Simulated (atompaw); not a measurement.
# Plane-wave convergence, PAW (atompaw) potential for radium (Ra)

```
Element                 : radium
Generator               : atompaw 4.2.0.5
Type                    : PAW
Functional              : PBEsol
Relativity              : scalar-relativistic
Frozen core             : [Xe] 4f14 5d10
Valence charge          : 10
Reference configuration : 6s2 6p6 6d0 7s2 7p0
Partial waves           : 6s (bound): rc 2.55 bohr; 7s (bound): rc 3.00 bohr; 6p (bound): rc 3.00 bohr; 7p (bound, empty): rc 3.00 bohr; 6d (bound, empty): rc 3.00 bohr; 6d channel at 5.25 Ry: rc 3.00 bohr
Local potential         : bessel scheme, radius 2.55 bohr
Core correction         : smooth core density matched at 1.55 bohr
Augmentation charge     : besselshape compensation charge, radius 2.30 bohr; PAW radius 3.00 bohr; waves and projectors: custom rrkj gramschmidtortho
```

The pseudo-atom Hamiltonian at the reference potential is diagonalised in spherical Bessel functions j_l(qr) that vanish at 20 bohr, with q² up to the cutoff. All-electron valence levels (Ry): 6s -2.5746, 7s -0.2431, 6p -1.2204, 7p -0.0727, 6d -0.0975.

**Question.** How do the lowest levels (Ry) of each channel move with the cutoff, and are there ghosts?

**Answer.**

| cutoff (Ry) | s #1 | s #2 | p #1 | p #2 | p #3 | d #1 | f #1 | Σ f·Δε (mRy) |
| --- | --- | --- | --- | --- | --- | --- | --- | --- |
| 8 | -2.5738 | -0.2388 | -1.2193 | -0.0687 | 0.0556 | -0.0962 | 0.0859 | 16.7 |
| 10 | -2.5743 | -0.2424 | -1.2201 | -0.0709 | 0.0544 | -0.0973 | 0.0859 | 3.3 |
| 12 | -2.5744 | -0.2430 | -1.2202 | -0.0722 | 0.0537 | -0.0975 | 0.0859 | 2.0 |
| 15 | -2.5745 | -0.2430 | -1.2203 | -0.0725 | 0.0536 | -0.0975 | 0.0859 | 0.8 |
| 18 | -2.5746 | -0.2430 | -1.2204 | -0.0725 | 0.0536 | -0.0975 | 0.0859 | 0.2 |
| 21 | -2.5746 | -0.2431 | -1.2204 | -0.0725 | 0.0535 | -0.0975 | 0.0859 | 0.2 |
| 400 | -2.5746 | -0.2431 | -1.2204 | -0.0726 | 0.0535 | -0.0975 | 0.0859 | 0.0 |

Result: no extra level below or beside the all-electron valence levels (s, p, d, f tested); 10 mRy is reached at 10 Ry and 1 mRy at 15 Ry.

The atompaw run behind this took 14 s of wall time on one thread (processor not recorded).
